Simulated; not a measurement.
Ca I, configuration [Ar] 4s2.

All-electron calculation, scalar-relativistic Kohn-Sham, r2SCAN, spin-polarised, spherical densities, finite nucleus; meta-GGA in the generalised Kohn-Sham scheme; Fermi nuclear charge, rms radius 3.4776 fm. Program: a radial shooting solver on a logarithmic mesh with Libxc functionals.

Energy parts (eV):
total: -18517.643
kinetic: 18644.129
electron-nucleus: -43968.384
Hartree: 7790.693
exchange-correlation: -984.081

Orbitals (lengths in bohr, moments of r in powers of bohr; <r^-3> diverges for s and p1/2; r(max) is where P^2 peaks):
orbital	occ.	eigenvalue (eV)	<r>	r(max)	<r^2>	<r^-3>
1s	2	-3967.468	0.07685	0.05029	0.007948	-
2s	2	-421.1196	0.3631	0.2994	0.1562	-
2p	6	-339.1371	0.3273	0.2468	0.1326	187.3
3s	2	-48.9346	1.157	0.9932	1.543	-
3p	6	-28.9530	1.270	1.049	1.903	19.31
4s	2	-3.8318	4.079	3.442	19.00	-

The highest occupied level is 4s at -3.832 eV. The density falls to 0.001 e/bohr^3 at r = 5.13 bohr. Summed over all electrons, <r^2> = 53.63 bohr^2, which gives a Langevin (diamagnetic) susceptibility term of -42.5 x 10^-6 cm^3/mol. The electron density at the nucleus is 6186 e/bohr^3 (large components only).

Timing: the run behind this took 0.16 s on one thread (processor not recorded).
